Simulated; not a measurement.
All-electron atom: neutral neptunium in [Rn] 5f4 6d1.5 7s1.5 (fractional occupations, a model configuration).

Calculated with a radial shooting solver on a logarithmic mesh with Libxc functionals: Dirac Kohn-Sham, LDA (Slater exchange, Perdew-Wang correlation), spin-unpolarised, spherical densities, point nucleus; open shells fill j = l - 1/2 first.

Energy parts (eV):
part                       energy
total                  -785457.82
kinetic                 969633.51
electron-nucleus      -2034752.31
Hartree                 292556.19
exchange-correlation    -12895.21

Orbitals (lengths in bohr, moments of r in powers of bohr; r(max) is where P^2 peaks; r(90%) holds 90 % of the orbital's charge):
orbital	occ.	eigenvalue (eV)	<1/r>	r(max)	r(90%)
1s1/2	2	-118850.3	125.4	0.007957	0.0249
2s1/2	2	-22288.14	31.76	0.04774	0.0880
2p1/2	2	-21498.83	31.64	0.03397	0.0762
2p3/2	4	-17460.86	23.07	0.04305	0.0899
3s1/2	2	-5645.425	11.53	0.1349	0.214
3p1/2	2	-5287.007	11.42	0.1248	0.206
3p3/2	4	-4354.025	9.154	0.1428	0.232
3d3/2	4	-3789.063	9.060	0.1096	0.207
3d5/2	6	-3600.894	8.608	0.1144	0.214
4s1/2	2	-1446.817	4.944	0.2999	0.451
4p1/2	2	-1285.071	4.830	0.2958	0.454
4p3/2	4	-1040.224	4.046	0.3308	0.505
4d3/2	4	-783.4203	3.869	0.3182	0.512
4d5/2	6	-738.5627	3.710	0.3282	0.528
4f5/2	6	-400.5522	3.449	0.2781	0.534
4f7/2	8	-388.7503	3.389	0.2824	0.542
5s1/2	2	-323.3742	2.204	0.6211	0.922
5p1/2	2	-259.9822	2.091	0.6384	0.966
5p3/2	4	-200.8817	1.798	0.7110	1.08
5d3/2	4	-108.3149	1.576	0.7666	1.23
5d5/2	6	-99.5412	1.515	0.7904	1.27
5f5/2	4	-3.9426	0.9632	1.014	2.31
5f7/2	0	-2.9933	0.9324	1.034	2.43
6s1/2	2	-49.0291	0.9281	1.318	2.05
6p1/2	2	-30.6271	0.8196	1.438	2.33
6p3/2	4	-21.0338	0.6935	1.638	2.71
6d3/2	1.5	-2.3356	0.4082	2.336	5.15
6d5/2	0	-1.8537	0.3781	2.481	5.61
7s1/2	1.5	-4.2216	0.3109	3.432	5.94
7p1/2	0	-1.5578	0.2306	4.442	8.11
7p3/2	0	-0.9796	0.1941	5.257	9.59

The highest occupied level is 6d3/2 at -2.336 eV. The configuration is held as typed, so some empty levels lie below it. The density falls to 0.001 e/bohr^3 at r = 5.25 bohr. Summed over all electrons, <r^2> = 100.6 bohr^2, which gives a Langevin (diamagnetic) susceptibility term of -79.7 x 10^-6 cm^3/mol.

Cost: the calculation behind this took 0.33 s (wall time) on one thread (processor not recorded).
